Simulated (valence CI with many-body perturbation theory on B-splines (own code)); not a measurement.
Forbidden lines of At LXX

Calculated by relativistic CI+MBPT: six valence electrons over a frozen Dirac-Fock core [Ne], a basis of 9 s, 9 p, 8 d, 6 f, 3 g, 1 h functions for each j, with the one-electron correlation potential Σ1, the two-electron term Σ2, the three-electron term Σ3, Breit, model QED; selected CI, second order for the rest, scaled by the run's own slope (own B-spline code, finite nucleus).

No measured spectrum was set against this ion. As an estimate, large intervals hold to a few tenths of a per cent, small ones and those within an open d or f shell to about a per cent. Among the levels kept, up to 1100 cm⁻¹ of a level comes from second order outside the variational space, and about a tenth of that is noise between levels of different J, which matters for small intervals.

Lines 1 to 33 of 33 in falling wavelength, among levels below 1166.8 eV, chosen from the decays that carry over 1 % of a level's rate. Wavelengths and rates use the calculated energies. Electric multipoles are in the length gauge with retardation, E1 and E2 with the static RPA response of the core. M1 uses the relativistic operator with retardation. S is in atomic units (e²a₀⁴ for E2 and M2, e²a₀⁶ for E3), for M1 in squared Bohr magnetons. Weak lines are less certain than strong ones. Lines between different terms over intervals too small for the method are left out, as are lines whose strength nearly cancels. The highest levels of a list are the least certain.

Levels are named by their leading jj configuration (3d3/2^4 stands for four electrons in 3d with j = 3/2), which in mixed levels can hold well under half, so a name can repeat and another be missing. Letters in brackets count levels of one name in rising energy.

| λ vac (nm) | Upper | Lower | Type | A (s⁻¹) | S (a.u.) |
| --- | --- | --- | --- | --- | --- |
| 113.9 | (3s^2 3p1/2^2 3p3/2 3d3/2) J=0 | (3s^2 3p1/2^2 3p3/2 3d3/2) J=2 | E2 | 2.67e-01 | 4.56e-04 |
| 52.19 | (3s^2 3p1/2^2 3p3/2^2) J=0 | (3s^2 3p1/2^2 3p3/2^2) J=2 | E2 | 1.88e+01 | 6.51e-04 |
| 8.468 | (3s^2 3p1/2^2 3p3/2 3d5/2) J=4 | (3s^2 3p1/2^2 3p3/2 3d3/2) J=3 | M1 | 1.85e+07 | 3.76e+00 |
| 8.119 | (3s^2 3p1/2 3p3/2^2 3d5/2) J=5 | (3s^2 3p1/2 3p3/2^2 3d3/2) J=4 | M1 | 1.99e+07 | 4.34e+00 |
| 4.245 | (3s^2 3p1/2^2 3p3/2 3d3/2) J=0 | (3s^2 3p1/2^2 3p3/2^2) J=2 | M2 | 2.91e+00 | 3.59e-10 |
| 1.944 | (3s^2 3p1/2 3p3/2^2 3d5/2) J=4 [a] | (3s^2 3p1/2^2 3p3/2 3d5/2) J=3 | M1 | 8.29e+08 | 2.03e+00 |
| 1.944 | (3s^2 3p1/2 3p3/2^2 3d5/2) J=3 [a] | (3s^2 3p1/2^2 3p3/2 3d5/2) J=3 | M1 | 3.56e+08 | 6.79e-01 |
| 1.900 | (3s^2 3p1/2 3p3/2^2 3d5/2) J=4 [b] | (3s^2 3p1/2^2 3p3/2 3d5/2) J=3 | M1 | 2.12e+08 | 4.85e-01 |
| 1.891 | (3s^2 3p1/2 3p3/2^2 3d5/2) J=5 | (3s^2 3p1/2^2 3p3/2 3d5/2) J=3 | E2 | 2.91e+07 | 6.91e-04 |
| 1.881 | (3s^2 3p1/2 3p3/2^2 3d5/2) J=3 [a] | (3s^2 3p1/2^2 3p3/2 3d5/2) J=2 | M1 | 1.37e+09 | 2.36e+00 |
| 1.874 | (3s^2 3p1/2 3p3/2^3) J=1 | (3s^2 3p1/2^2 3p3/2^2) J=0 | M1 | 9.04e+08 | 6.61e-01 |
| 1.871 | (3s^2 3p1/2 3p3/2^2 3d3/2) J=2 [a] | (3s^2 3p1/2^2 3p3/2 3d3/2) J=3 | M1 | 3.35e+08 | 4.07e-01 |
| 1.871 | (3s^2 3p1/2 3p3/2^2 3d3/2) J=2 [a] | (3s^2 3p1/2^2 3p3/2 3d3/2) J=1 | M1 | 3.78e+08 | 4.59e-01 |
| 1.866 | (3s^2 3p1/2 3p3/2^2 3d5/2) J=2 [a] | (3s^2 3p1/2^2 3p3/2 3d5/2) J=1 | M1 | 1.55e+09 | 1.86e+00 |
| 1.865 | (3s^2 3p1/2 3p3/2^2 3d3/2) J=0 | (3s^2 3p1/2^2 3p3/2 3d3/2) J=1 | M1 | 2.75e+09 | 6.62e-01 |
| 1.854 | (3s^2 3p1/2 3p3/2^2 3d5/2) J=4 [a] | (3s^2 3p1/2^2 3p3/2 3d5/2) J=4 | M1 | 1.91e+09 | 4.06e+00 |
| 1.854 | (3s^2 3p1/2 3p3/2^2 3d5/2) J=3 [a] | (3s^2 3p1/2^2 3p3/2 3d5/2) J=4 | M1 | 6.61e+08 | 1.09e+00 |
| 1.845 | (3s^2 3p1/2 3p3/2^2 3d3/2) J=3 [a] | (3s^2 3p1/2^2 3p3/2 3d3/2) J=3 | M1 | 1.67e+09 | 2.73e+00 |
| 1.841 | (3s^2 3p1/2 3p3/2^2 3d3/2) J=2 [a] | (3s^2 3p1/2^2 3p3/2 3d3/2) J=2 | M1 | 1.49e+09 | 1.73e+00 |
| 1.840 | (3s^2 3p1/2 3p3/2^2 3d5/2) J=4 [b] | (3s^2 3p1/2^2 3p3/2 3d5/2) J=2 | E2 | 4.55e+07 | 7.72e-04 |
| 1.822 | (3s^2 3p1/2 3p3/2^2 3d3/2) J=4 | (3s^2 3p1/2^2 3p3/2 3d3/2) J=3 | M1 | 4.65e+08 | 9.37e-01 |
| 1.822 | (3s^2 3p1/2 3p3/2^2 3d3/2) J=4 | (3s^2 3p1/2^2 3p3/2 3d3/2) J=3 | E2 | 7.41e+07 | 1.20e-03 |
| 1.814 | (3s^2 3p1/2 3p3/2^2 3d5/2) J=4 [b] | (3s^2 3p1/2^2 3p3/2 3d5/2) J=4 | M1 | 3.13e+08 | 6.23e-01 |
| 1.814 | (3s^2 3p1/2 3p3/2^2 3d5/2) J=4 [b] | (3s^2 3p1/2^2 3p3/2 3d5/2) J=4 | E2 | 4.62e+07 | 7.29e-04 |
| 1.809 | (3s^2 3p1/2 3p3/2^3) J=1 | (3s^2 3p1/2^2 3p3/2^2) J=2 | M1 | 2.45e+09 | 1.61e+00 |
| 1.809 | (3s^2 3p1/2 3p3/2^3) J=1 | (3s^2 3p1/2^2 3p3/2^2) J=2 | E2 | 7.85e+07 | 4.07e-04 |
| 1.805 | (3s^2 3p1/2 3p3/2^2 3d5/2) J=5 | (3s^2 3p1/2^2 3p3/2 3d5/2) J=4 | M1 | 4.77e+08 | 1.15e+00 |
| 1.805 | (3s^2 3p1/2 3p3/2^2 3d5/2) J=5 | (3s^2 3p1/2^2 3p3/2 3d5/2) J=4 | E2 | 6.83e+07 | 1.29e-03 |
| 1.793 | (3s^2 3p1/2 3p3/2^2 3d3/2) J=4 | (3s^2 3p1/2^2 3p3/2 3d3/2) J=2 | E2 | 3.35e+07 | 5.00e-04 |
| 1.780 | (3s^2 3p1/2 3p3/2^3) J=2 | (3s^2 3p1/2^2 3p3/2^2) J=2 | M1 | 1.49e+09 | 1.55e+00 |
| 1.780 | (3s^2 3p1/2 3p3/2^3) J=2 | (3s^2 3p1/2^2 3p3/2^2) J=2 | E2 | 1.14e+08 | 9.14e-04 |
| 1.752 | (3s^2 3p1/2 3p3/2^2 3d5/2) J=3 [b] | (3s^2 3p1/2^2 3p3/2 3d5/2) J=2 | M1 | 9.88e+07 | 1.38e-01 |
| 1.728 | (3s^2 3p1/2 3p3/2^2 3d5/2) J=3 [b] | (3s^2 3p1/2^2 3p3/2 3d5/2) J=4 | M1 | 1.29e+09 | 1.73e+00 |

Time and hardware: the calculation behind this took 9.4 min on one thread of Intel Xeon at 2.3 GHz. The host was shared, so the time is rough.
